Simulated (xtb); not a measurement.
Intended: C6H7, charge +1, singlet, at a GFN2-xTB geometry (a state made from the parent by changing its charge), atoms displaced at random by about 0.06 Å a coordinate, GFN2-xTB (xtb 6.7.1).

The xtb input:
```
$ xtb mol.xyz --gfn 2 --chrg 1 --uhf 0 --opt --cycles 2 --json

# file mol.xyz
13

C     -0.03453945    -1.27915294    -0.15230653
C      1.18696606    -0.94301747    -0.21073747
C      1.29993705     0.60125895    -0.10901547
C      0.17431309     1.25201840     0.18630482
C     -1.05718460     0.81803640     0.55258699
C     -1.43567989    -0.72462359    -0.04106156
H      2.06659854    -1.41003240    -0.32058376
H      2.22675740     1.00989496    -0.45749503
H      0.30871440     2.26760759     0.33778975
H     -1.95700626     1.35181906     0.11425558
H     -1.17143617     0.50670152     1.61786593
H     -1.80080216    -0.64605465    -1.12843430
H     -1.94818068    -1.33841551     0.55003215
```

Output, abridged:

```

 ---------------------------------------------------------------------------
     #   Z sym  total        # sym  WBO       # sym  WBO       # sym  WBO
 ---------------------------------------------------------------------------
     1   6 C    3.811 --     2 C    2.088     6 C    1.249     3 C    0.132
                             5 C    0.113
     2   6 C    3.970 --     1 C    2.088     7 H    0.909     3 C    0.836
     3   6 C    3.932 --     4 C    1.900     8 H    0.932     2 C    0.836
                             1 C    0.132
     4   6 C    3.987 --     3 C    1.900     5 C    1.065     9 H    0.908
     5   6 C    3.960 --     4 C    1.065    11 H    0.940    10 H    0.925
                             6 C    0.817     1 C    0.113
     6   6 C    3.973 --     1 C    1.249    12 H    0.926    13 H    0.897
                             5 C    0.817
     7   1 H    0.972 --     2 C    0.909
     8   1 H    0.982 --     3 C    0.932
     9   1 H    0.981 --     4 C    0.908
    10   1 H    0.981 --     5 C    0.925
    11   1 H    0.986 --     5 C    0.940
    12   1 H    0.982 --     6 C    0.926
    13   1 H    0.974 --     6 C    0.897
 ---------------------------------------------------------------------------

Topologies differ in total number of bonds
Writing topology from bond orders to xtbtopo.mol

molecular dipole:
                 x           y           z       tot (Debye)
 q only:       -0.308      -0.005       0.103
   full:       -0.299      -0.198       0.088       0.939
molecular quadrupole (traceless):
                xx          xy          yy          xz          yz          zz
 q only:        6.332       0.054       0.571      -2.139       1.444      -6.903
  q+dip:        8.856      -0.458      -0.237      -2.957       1.065      -8.618
   full:        6.464      -0.158       0.968      -2.374       1.247      -7.433

optimized geometry written to: xtbopt.xyz

           -------------------------------------------------
          | TOTAL ENERGY              -15.850928498633 Eh   |
          | GRADIENT NORM               0.027253722092 Eh/α |
          | HOMO-LUMO GAP               1.693477965419 eV   |
           -------------------------------------------------

normal termination of xtb
```

**Question.** Find the mistake and give the fix.

**Answer.** --cycles 2 stops the optimiser early. The run doesn't converge: `*** FAILED TO CONVERGE GEOMETRY OPTIMIZATION IN 2 ITERATIONS ***`. Mend: leave the default.
```diff
-$ xtb mol.xyz --gfn 2 --chrg 1 --uhf 0 --opt --cycles 2 --json
+$ xtb mol.xyz --gfn 2 --chrg 1 --uhf 0 --opt --json
```
The mended run converges to -15.85192 Eh.
